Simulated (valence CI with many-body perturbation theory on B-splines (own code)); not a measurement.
# Fl³²⁺: one-electron terms

Computed by valence CI with perturbative core correlation (CI+MBPT): four valence electrons over a frozen Dirac-Fock core [Xe] 4f14 5d10, radial functions for each j: 7 s, 7 p, 7 d, 7 f, 4 g, 2 h, with the one-electron correlation potential Σ1 (screened to all orders), the two-electron term Σ2, the three-electron term Σ3, Breit, model QED; selected single and double excitations, second order for the rest, scaled by the run's own slope (own B-spline code, finite nucleus).

The last digits are not significant, and no measured levels were compared; by estimate large intervals hold to a few tenths of a per cent, small ones and those within an open d or f shell to about a per cent. The start configuration was taken from a lighter ion of the sequence.

These are the spectroscopic orbitals of the CI (the correlating ones are not listed), shaped by the core and the other valence electrons. h is the expectation value of the core's Dirac-Fock operator, without the valence repulsion; Σ1 is computed up to l = 3 at one energy for each symmetry, that of its lowest orbital but kept below the first core excitation, so for empty shells it is not the orbital's own correlation shift; Breit and QED include the response of the core.

```csv
Orbital,h (hartree),Σ1 (cm⁻¹),Breit (cm⁻¹),QED (cm⁻¹),⟨r⟩ (bohr)
6s1/2,-37.447,-28365,8538,6390,0.7563
7s1/2,-24.012,-9441,4255,3166,1.178
8s1/2,-16.797,-4617,2384,1806,1.690
6p1/2,-35.408,-30039,12950,1344,0.7775
7p1/2,-22.936,-9929,6586,684,1.211
8p1/2,-16.154,-4882,3671,397,1.734
6p3/2,-31.46,-22553,4559,1314,0.8824
7p3/2,-20.899,-8484,2501,723,1.333
8p3/2,-14.945,-4334,1823,433,1.878
6d3/2,-28.413,-17979,3723,-269,0.9291
7d3/2,-19.204,-7573,2091,-144,1.405
8d3/2,-13.905,-4103,1291,-86.4,1.973
6d5/2,-27.764,-16269,2311,-44.1,0.9535
7d5/2,-18.849,-7051,1318,-19.9,1.433
8d5/2,-13.688,-3868,850,-10.8,2.006
5f5/2,-38.576,-25966,1853,-1026,0.5678
6f5/2,-24.045,-13064,1004,-374,1.019
5f7/2,-38.186,-24535,-32.1,-726,0.5763
6f7/2,-23.861,-12880,241,-255,1.028
5g7/2,-29.889,,-1305,-493,0.6115
5g9/2,-29.831,,-2059,-416,0.6148
```

Among the shells of the start configuration 5f2 6s2, Σ1 is largest in size for 6s1/2, where it is 0.35 % of h.

Lowest root of each symmetry, sizes in configuration state functions:

```tsv
J	Parity	Roots	Reference	Variational	Second order	Change by selected CI (cm⁻¹)	Change by second order (cm⁻¹)
0	even	7	29	9032	50104	-10353	-2
1	even	8	51	18627	173073	-6664	-5
2	even	20	91	30600	291621	-7988	-8
3	even	14	86	25864	327887	-7048	-13
4	even	22	96	28784	369435	-6388	-15
5	even	16	72	27171	322448	-5440	-8
6	even	15	60	28044	315552	-5840	-7
7	even	7	33	17180	152164	-5743	-6
8	even	7	22	13611	121882	-5775	-5
9	even	2	7	7862	92408	-5506	-5
10	even	2	3	5355	63041	-5769	-4
0	odd	2	38	6544	62258	-8526	-6
1	odd	8	108	21129	176373	-8100	-8
2	odd	13	161	31114	261006	-8730	-9
3	odd	13	190	31834	310439	-9586	-20
4	odd	14	192	31405	333454	-6259	-17
5	odd	12	173	31763	319310	-7589	-13
6	odd	8	140	27784	310132	-6559	-9
7	odd	6	103	22155	254663	-7088	-10
8	odd	4	70	15817	193978	-7556	-10
9	odd	1	43	7832	112204	-7758	-10
```

Run time: the calculation behind this took 2.9 min (wall time) on one thread of Intel Xeon at 2.3 GHz. The host was shared with other jobs.
